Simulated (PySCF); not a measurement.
A series of related molecules.

All values: PBE0/pcSseg-1 (PySCF) at GFN2-xTB geometries, gas phase, one conformer each.

Question: Rank by the lowest IAO charge on any atom, highest value first.
A. `[SiH3]N([SiH3])C[C@]12C[C@H]1C2`
B. `[SiH3]N([SiH3])[C@]12C[C@H]1C2`
C. `CN([SiH3])[C@]12C[C@H]1C2`

Answer: C (-0.497 e), B (-0.751 e), A (-0.768 e).

Question: Rank by the highest IAO charge on any atom, highest value first.
A. `[SiH3]N([SiH3])[C@]12C[C@H]1C2`
B. `CN[SiH2]N([SiH3])[C@]12C[C@H]1C2`
C. `[SiH3]N([SiH3])C[C@]12C[C@H]1C2`

Answer: B (+1.035 e), A (+0.758 e), C (+0.730 e).

All values together:

```tsv
SMILES	change	formula	μ (D)	HOMO (eV)	LUMO (eV)	lowest IAO charge (e)	highest IAO charge (e)	lowest Hirshfeld charge (e)	highest Hirshfeld charge (e)
[SiH3]N([SiH3])[C@]12C[C@H]1C2	parent	C4H11NSi2	0.43	-6.40	0.29	-0.751 (N)	+0.758 (Si)	-0.255 (N)	+0.350 (Si)
CN([SiH3])[C@]12C[C@H]1C2	Si replaced by C	C5H11NSi	0.46	-6.28	0.74	-0.497 (N)	+0.752 (Si)	-0.169 (N)	+0.345 (Si)
CN[SiH2]N([SiH3])[C@]12C[C@H]1C2	H on Si replaced by NHCH3	C5H14N2Si2	1.26	-6.68	0.62	-0.763 (N)	+1.035 (Si)	-0.258 (N)	+0.388 (Si)
[SiH3]N([SiH3])C[C@]12C[C@H]1C2	CH2 inserted into a N-C bond	C5H13NSi2	0.20	-6.77	0.21	-0.768 (N)	+0.730 (Si)	-0.261 (N)	+0.343 (Si)
```

Conformers: `[SiH3:1][N:2]([SiH3:3])[C@:4]12[CH2:5][C@H:6]1[CH2:7]2` with Si1–N2–C4–C5 128°; `[CH3:1][N:2]([SiH3:3])[C@:4]12[CH2:5][C@H:6]1[CH2:7]2` with C1–N2–C4–C5 -92°; `[CH3:1][NH:2][SiH2:3][N:4]([SiH3:5])[C@:6]12[CH2:7][C@H:8]1[CH2:9]2` with C1–N2–Si3–N4 -175°, N2–Si3–N4–Si5 23°, Si3–N4–C6–C7 -95°; `[SiH3:1][N:2]([SiH3:3])[CH2:4][C@:5]12[CH2:6][C@H:7]1[CH2:8]2` with Si1–N2–C4–C5 81°, N2–C4–C5–C6 86°.

Question: Give the shifts from the parent, `[SiH3]N([SiH3])[C@]12C[C@H]1C2`.

Answer: 
| SMILES | change in μ (D) | change in HOMO (eV) | change in LUMO (eV) |
| --- | --- | --- | --- |
| CN([SiH3])[C@]12C[C@H]1C2 | +0.03 | +0.12 | +0.45 |
| CN[SiH2]N([SiH3])[C@]12C[C@H]1C2 | +0.83 | -0.28 | +0.33 |
| [SiH3]N([SiH3])C[C@]12C[C@H]1C2 | -0.23 | -0.37 | -0.08 |

Cost: 4 timed runs behind this (PBE0/pcSseg-1 NMR shielding; inputs of 18 to 23 atoms) needed 52 s to 1.7 min of wall time each, on one thread of Arm Neoverse N1. The hosts were shared with other jobs.
